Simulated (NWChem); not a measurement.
```json
[
 {"": "A", "SMILES": "B(F)(N)F", "formula": "BNH2F2", "geometry optimised at": "PBE0/def2-SVP"},
 {"": "B", "SMILES": "[NH2][Al]([F])[F]", "formula": "AlNH2F2", "geometry optimised at": "PBE0/def2-SVP"},
 {"": "C", "SMILES": "[NH2][ZrH3]", "formula": "ZrNH5", "geometry optimised at": "PBE0/def2-SVP"},
 {"": "D", "SMILES": "[NH2][Ga]([F])[F]", "formula": "GaNH2F2", "geometry optimised at": "PBE0/def2-SVP"}
]
```

**Question.** Rank by lowest singlet excitation energy, lowest first, as NWChem gives it at B3LYP/def2-SVPD, TDA; def2 core potentials past Kr. Flexible species stand in one conformer each, which need not be the lowest.

**Answer.** C (4.00 eV), D (5.30 eV), B (5.59 eV), A (7.23 eV)
